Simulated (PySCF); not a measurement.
Calculation: PBE0-D3(BJ)/def2-TZVP (PySCF). Gas-phase values, no solvent. One relaxed conformer stands for a flexible species; it need not be the lowest. 

Reference species (SMILES): `C=CCN` (neutral, multiplicity 1).

* **HOMO**: -7.05 eV
* **HOMO–LUMO gap**: 7.44 eV

Changed species: `C=NCC` (C–N–C–C torsion 121°).

Question: What does the change do to the HOMO and HOMO–LUMO gap?

Answer: the HOMO decreases by 0.26 eV, to -7.31 eV; the HOMO–LUMO gap decreases by 0.40 eV, to 7.04 eV.
